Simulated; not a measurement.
H3F2InS, singlet, at a GFN2-xTB geometry (such geometries of metal compounds can be far from the true shape) (all electrons, no relativity); the program with CASSCF(2,2)/STO-3G.

The program was given this input:
Input:
```yaml
crystal:
  periodic: [false, false, false]
  atoms:
    - {symbol: In, position_ang: [0.15572774, -0.53094006, -0.30431872]}
    - {symbol: H, position_ang: [-0.00252066, -2.16216723, -0.56012355]}
    - {symbol: F, position_ang: [1.79874659, 0.17382175, 0.53937570]}
    - {symbol: F, position_ang: [-0.53511859, 0.74333956, -1.64855204]}
    - {symbol: S, position_ang: [-1.11544963, 1.03724109, 1.45984542]}
    - {symbol: H, position_ang: [0.11464360, 1.49523232, 1.69660637]}
    - {symbol: H, position_ang: [-1.26824029, 1.83268840, 0.40019470]}
basis:
  gaussian:
    orbitals: STO-3G
hamiltonian:
  xc: hf
magnetization: {spin_polarized: false}
correlation: {active_space: {window: {electrons: 2, orbitals: 2}}}
```

Output, abridged:

```
Functional definition: HF
654 factors; integrals over basis functions are off by at most 4.4e-5 eV
mean field evaluation 1: about -170716.5357 eV, gradient 2.4e1 eV
mean field evaluation 2: about -170716.5927 eV, gradient 2.4e1 eV
mean field evaluation 4: about -170720.5387 eV, gradient 1.9e0 eV
mean field evaluation 8: about -170720.5650 eV, gradient 1.1e-4 eV
mean field -170720.56495517 eV, -6273.8650435476 hartree, gradient 2.3e-6 eV, S^2 0.000000; 0 other end points of the search recorded, 0 dependent functions left out
reference -170720.56495517 eV, -6273.8650435476 hartree; 43, 43 occupied and 6, 6 virtual orbitals, 654 factors
state -170721.07574239 eV, -6273.8838146314 hartree
Total energy: -170721.07574239 eV, -6273.8838146314 hartree
```
